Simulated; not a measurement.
Coulomb parameter of the 5f shell of the fermium ion Fm3+ in the model configuration [Rn] 5f10 7p1, as a second difference U = [E(n + 0.5) + E(n - 0.5) - 2 E(n)] / (0.5)^2 with all orbitals relaxed. "Bare": the charge of the atom changes with n. "Screened": the 7p shell takes up the change at fixed total charge, which measures U(5f,5f) + U(7p,7p) - 2 U(5f,7p). Calculated with a radial shooting solver on a logarithmic mesh with Libxc functionals: scalar-relativistic Kohn-Sham, PBEsol, spin-unpolarised, spherical densities, finite nucleus; Fermi nuclear charge, rms radius 5.89 fm (estimated from 0.836 A^(1/3) + 0.57 fm).

case	configuration	E - E(n) (eV)
start	[Rn] 5f10 7p1	0.000
bare +0.5	[Rn] 5f10.5 7p1	-19.696
bare -0.5	[Rn] 5f9.5 7p1	23.819
screened +0.5	[Rn] 5f10.5 7p0.5	-11.134
screened -0.5	[Rn] 5f9.5 7p1.5	12.721

U(bare) = 16.491 eV, U(screened by 7p) = 6.350 eV, against the Slater integral F0(5f,5f) = 24.087 eV with frozen orbitals.

Run times: 5 timed runs behind this took 0.13 to 0.18 s of wall time each (median 0.14 s), on one thread (processor not recorded).
